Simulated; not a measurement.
A set of 12 reactions (hydrolysis), with CCSD(T)/CBS values in kJ/mol:

```csv
reaction,ΔE
`B/C=N\BF` + H₂O → `B/C=N\BO` + H–F,13.8
`[SiH3][SiH2]OBCl` + H₂O → `OBO[SiH2][SiH3]` + HCl,-43.1
`N=[C](O)[GeH2][NH2]` + H₂O → `N=[C](O)[GeH2][OH]` + NH₃,-15.3
`[O]=[W]([F])([F])=[S]` + H₂O → `[O]=[W]([OH])([F])=[S]` + H–F,10.4
`COC(N)N` + H₂O → `COC(N)O` + NH₃,-1.3
`F[SiH2]N[SiH](F)F` + H₂O → `O[SiH](F)N[SiH2]F` + H–F,41.7
`BC(O)OBCl` + H₂O → `OBCl` + `BC(O)O`,-13.3
`C1CC1C1CC1` + H₂O → `OC1CC1` + `C1CC1`,59.1
`COB(F)O[SiH3]` + H₂O → `OB(F)O[SiH3]` + CH₃OH,6.2
`F[SiH](Br)N[SiH3]` + H₂O → `O[SiH](F)N[SiH3]` + HBr,-11.0
`[Br][Al]1[CH2][CH2]1` + H₂O → `[OH][Al]1[CH2][CH2]1` + HBr,34.9
`F[SiH](Cl)C[SiH3]` + H₂O → `O[SiH](F)C[SiH3]` + HCl,-2.2
```

Calculated with an electronic-structure code (gas phase, PBE0-D4/def2-TZVP geometries, no zero-point term in ΔE). CBS: MP2 limit from def2 TZ/QZ plus the TZ coupled-cluster correction, frozen cores. This one scheme is used for every species. Double bonds are as drawn, so ΔE can hold a change between cis and trans. Functionals use def2-TZVPP. B3LYP here is the variant with VWN-RPA as its local correlation; programs differ in this. Elements past krypton have def2 core potentials. For Br, Ge, W outer-core shells are correlated without core-valence functions, which leaves a few kJ/mol of doubt a bond. Scalar relativity is left out up to krypton. Each species was taken in one conformer, which may not be the lowest. Close contacts that the SMILES don't draw, and that count in the energies: N···B 1.97 Å in `B/C=N\BF`; N···B 1.92 Å in `B/C=N\BO`; O···B 1.70 Å in `BC(O)OBCl`.

(1) Give the mean, mean absolute and largest difference (level minus CCSD(T)/CBS, kJ/mol) for: PBE-D4, r2SCAN-D4, ωB97X-V, PBE, r2SCAN, B3LYP, HF/def2-TZVPP, MP2/def2-TZVPP, SCS-MP2/def2-TZVPP, CCSD/def2-TZVPP, HF/def2-QZVPP, SCS-MP2/def2-QZVPP, HF/CBS(def2), MP2/CBS(def2). (An estimate is asked.)

The largest T1 diagnostic in the set is 0.023, for `[O]=[W]([OH])([F])=[S]` (customary mark 0.02).

CCSD(T)/CBS is a level of theory with its own doubt, and the functionals carry their triple-zeta basis error, so these figures describe this set and don't rank the functionals.

## Answers

(1) Computed: 
```
             level  mean  mean absolute  largest
            PBE-D4  -1.7            4.5    -11.5
         r2SCAN-D4  -3.1            5.1    -11.8
           ωB97X-V  -3.2            4.9    -13.0
               PBE  -3.1            5.5    -17.6
            r2SCAN  -3.6            5.8    -14.0
             B3LYP  -5.5            8.8    -21.8
     HF/def2-TZVPP  -5.4            9.7    -23.1
    MP2/def2-TZVPP  -1.0            1.9      4.8
SCS-MP2/def2-TZVPP  -2.7            2.9     -7.0
   CCSD/def2-TZVPP  -3.4            3.8     -9.4
     HF/def2-QZVPP  -5.1            9.9    -22.4
SCS-MP2/def2-QZVPP  -1.0            1.5     -3.3
      HF/CBS(def2)  -5.1            9.9    -22.3
     MP2/CBS(def2)   1.9            3.2      9.3
```

Wall times of runs on species here (2 to 16 atoms): PBE-D4/def2-TZVPP single point (32 runs), 0.2 to 12 s each on 2 to 4 threads, plus one NVIDIA H100 GPU for 2 of the runs; r2SCAN-D4/def2-TZVPP single point (32 runs), 0.45 to 11 s each on 2 to 4 threads, plus one NVIDIA H100 GPU for 2 of the runs; CCSD(T)/def2-QZVPP single point (7 runs), 0.75 s to 4.8 min each on 2 threads; MP2/def2-QZVPP single point (25 runs), 3.3 to 50 s each on 2 to 4 threads, plus one NVIDIA H100 GPU for 2 of the runs; PBE0-D4/def2-TZVP relaxation (32 runs), 0.65 s to 2.2 min each on 2 to 4 threads, plus one NVIDIA H100 GPU for 2 of the runs; PBE0-D4/def2-TZVP vibrational analysis (22 runs), 0.8 s to 4.2 min each on 2 to 4 threads, plus one NVIDIA H100 GPU for one of the runs. They ran on various AMD EPYC, Arm Neoverse and Intel Xeon processors (where recorded). Some hosts and some GPUs were shared with other jobs. The program was a development build.
